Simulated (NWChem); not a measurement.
System: BH$_{3}$SF$_{2}$; SMILES of its parts FBF.S

```xyz
7

B      0.4965    -1.1461     0.0000
H      1.6906    -1.0173     0.0000
F     -0.1696    -1.3235     1.1283
F     -0.1696    -1.3235    -1.1283
S      0.0395     1.7184     0.0000
H     -0.8765     1.5383     0.9749
H     -0.8765     1.5383    -0.9749
```
Atoms are numbered in this order, from 1.

Results from NWChem. Pople sets run with spherical d functions. Structure relaxed at the PBE0/def2-SVP level.

Order these by “orbital gap (eV)”, lowest first: TPSS/STO-3G; TPSS/6-31G*; TPSS/6-311++G**; TPSS/3-21G.

TPSS/6-311++G** (6.08), TPSS/6-31G* (6.24), TPSS/3-21G (6.75), TPSS/STO-3G (6.85)
